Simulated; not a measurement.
Values are calculated unless marked as measured or tabulated.
Task: All-electron atom: the americium ion Am63+ in [Ar] 3d10 4s2 4p2. Level of theory: Dirac Kohn-Sham, LDA (Slater exchange, Perdew-Wang correlation), spin-unpolarised, spherical densities, finite nucleus; open shells fill j = l - 1/2 first; Fermi nuclear charge, rms radius 5.9048 fm (a radial shooting solver on a logarithmic mesh with Libxc functionals).

Spin-orbit splittings of the eigenvalues, e(l+1/2) - e(l-1/2), with zeta = 2 splitting/(2l+1) and mean radii in bohr:

| shell | occ. | splitting (eV) | zeta (eV) | <r> j=l-1/2 | <r> j=l+1/2 |
|---|---|---|---|---|---|
| 2p | 6 | 4507 | 3005 | 0.04326 | 0.05384 |
| 3p | 6 | ? | ? | 0.1290 | 0.1468 |
| 3d | 10 | 221.5 | 88.59 | 0.1260 | 0.1312 |
| 4p | 2 | 382.1 | 254.7 | 0.2675 | 0.2925 |

Estimate the 3p splitting.

Result: 1091 eV (zeta = 727.4 eV).

Cost: the run behind this took 0.06 s of wall time on one thread (processor not recorded).
